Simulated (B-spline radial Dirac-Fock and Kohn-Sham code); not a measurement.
The computed values come from a B-spline atomic structure program: Dirac-Fock (average of configuration) total-energy differences with a finite nucleus, the Breit interaction including its frequency dependence, and self-energy and vacuum-polarisation corrections. Free atoms and ions in their tabulated ground configurations, energies from the vacuum level.

Task: Order these levels by binding energy, lowest first.
A. Mc 3p1/2
B. W⁶⁺ 2p1/2
C. At⁴⁺ 2p1/2
D. Rb³⁺ 1s
E. Pb⁶⁺ 2s
F. Ra²⁺ 2s

Result: A (11040.0 eV), B (11633.0 eV), D (15244.8 eV), E (15959.1 eV), C (16829.7 eV), F (19259.6 eV).
